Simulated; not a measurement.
Values are calculated unless marked as measured or tabulated.
Species: Fl I. Configuration: [Rn] 5f14 6d10 7s2 7p2 (a chosen configuration; the ground configuration is not known). Level of theory: Dirac Kohn-Sham, PBE, spin-unpolarised, spherical densities, finite nucleus; open shells fill j = l - 1/2 first; Fermi nuclear charge, rms radius 6.1 fm (estimated from 0.836 A^(1/3) + 0.57 fm) (a radial shooting solver on a logarithmic mesh with Libxc functionals).

Spin-orbit splittings of the eigenvalues, e(l+1/2) - e(l-1/2), with zeta = 2 splitting/(2l+1) and mean radii in bohr:

| shell | occ. | splitting (eV) | zeta (eV) | <r> j=l-1/2 | <r> j=l+1/2 |
|---|---|---|---|---|---|
| 2p | 6 | 12010 | 8009 | 0.02992 | 0.04369 |
| 3p | 6 | 2913 | 1942 | 0.09524 | 0.1198 |
| 3d | 10 | 485.8 | 194.3 | 0.1020 | 0.1085 |
| 4p | 6 | 834.7 | 556.4 | 0.2170 | 0.2615 |
| 4d | 10 | 132.0 | 52.82 | 0.2527 | 0.2643 |
| 4f | 14 | 39.07 | 11.16 | 0.2434 | 0.2488 |
| 5p | 6 | 241.8 | 161.2 | 0.4437 | 0.5302 |
| 5d | 10 | 33.80 | 13.52 | 0.5584 | 0.5836 |
| 5f | 14 | 7.370 | 2.106 | 0.6666 | 0.6824 |
| 6p | 6 | 52.52 | 35.02 | 0.9400 | 1.168 |
| 6d | 10 | 4.259 | 1.704 | 1.497 | 1.618 |
| 7p | 2 | 3.515 | 2.343 | 2.821 | 4.419 |

Time and hardware: the run behind this took 0.19 s on one thread (processor not recorded).
